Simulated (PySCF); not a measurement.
Computed structure and properties of [Sm(ox)]+

System: [Sm(ox)]+ (singlet in the valence; each metal's 4f electrons, 5 of them, lie in its core potential, out of spins and levels); start: template (C2v). Method: PySCF 2.14.0, RKS PBE0, Sm lcecp-1-SVP with ECP51, O def2-SVP, C def2-SVP; non-relativistic Hamiltonian with scalar-relativistic core potentials where named; density fitting; no spin-orbit coupling.

Input of the relaxation:

```python
mol = gto.M(atom='''
Sm     0.00000     0.00000    -1.19032
O      1.33000    -0.00000     0.92358
O     -1.33000     0.00000     0.92358
C      0.78000    -0.00000     2.07358
C     -0.78000     0.00000     2.07358
O      1.35000    -0.00000     3.17358
O     -1.35000     0.00000     3.17358''',
    basis={'Sm': 'lcecp-1-SVP', 'O': 'def2-SVP', 'C': 'def2-SVP'},
    ecp={'Sm': 'lcecp-1-SVP'},
    charge=1, spin=0)
mf = dft.RKS(mol, xc='PBE0')
mf.grids.atom_grid = (50, 194)  # f atoms: unpruned, at least (60, 302)
mf = mf.density_fit()  # fitting sets: Sm AutoAux, O def2-universal-JKFIT, C def2-universal-JKFIT
mf.conv_tol = 1e-08; mf.max_cycle = 55
mf.kernel(dm0)  # dm0: converged density of the start geometry
# quasi-Newton relaxation in Cartesian coordinates to a largest gradient under 0.00045 Eh/bohr, steps kept in the point group
```

Run from Python with OMP_NUM_THREADS=2; the lines above give its settings. Where DIIS fails, smearing, a level shift and second-order steps follow.
It took 65 s on 2 threads of Arm Neoverse N1, with other jobs on the host, from the converged density of the start.

Course of the relaxation:

```csv
step,energy above end (eV),largest force component within the symmetry (eV/Å)
0,3.0395,6.655
1,1.4702,6.458
2,0.1662,2.256
3,0.0456,1.161
4,0.0033,0.243
5,0.0002,0.087
6,0.0000,0.028
7,0.0000,0.006
```

Relaxed geometry (C2v):

```xyz
7

Sm    0.0000    0.0000   -0.7981
O     1.2538    0.0000    0.8077
O    -1.2538    0.0000    0.8077
C     0.7849    0.0000    2.0968
C    -0.7849    0.0000    2.0968
O     1.4467    0.0000    3.0701
O    -1.4467    0.0000    3.0701
```

| contact | Å |
| --- | --- |
| Sm1–O2 (ox) | 2.037 |

On the finer grid (75, 302):

The HOMO is -12.01 eV and the LUMO is -7.84 eV. The dipole about the centre of mass is 11.72 D. The set of Mulliken populations of Sm1 outside the core potential is s 2.12, p 6.08, d 1.17, f 0.08 and the D3(BJ) dispersion energy (not in the energies) is -0.154 eV.

```csv
atom,Mulliken (e),Löwdin (e),spin (e)
Sm1,1.54,1.28,0.00
O2,-0.46,-0.22,0.00
O3,-0.46,-0.22,0.00
C4,0.27,0.09,0.00
C5,0.27,0.09,0.00
O6,-0.08,-0.02,0.00
O7,-0.08,-0.02,0.00
```

The 4f levels lie in the core potential and are missing. Their spin isn't counted.

On the grid (50, 194), as all that follows. Harmonic modes: a minimum; lowest 92 cm⁻¹ (negative: unstable), highest 1980 cm⁻¹, zero-point energy 0.715 eV.

Rigid scan of ox along the line from its metal:

```tsv
distance to the donors' midpoint (Å)	energy (eV)
1.31	1.968
1.41	0.808
1.51	0.185
1.61	0.000
1.71	0.154
1.81	0.561
1.91	1.144
2.06	2.220
```

One start shape was tried, so this needn't be the lowest isomer.

An lcecp potential fixes the number of 4f electrons, so in runs with it no electron can move into or out of that shell.
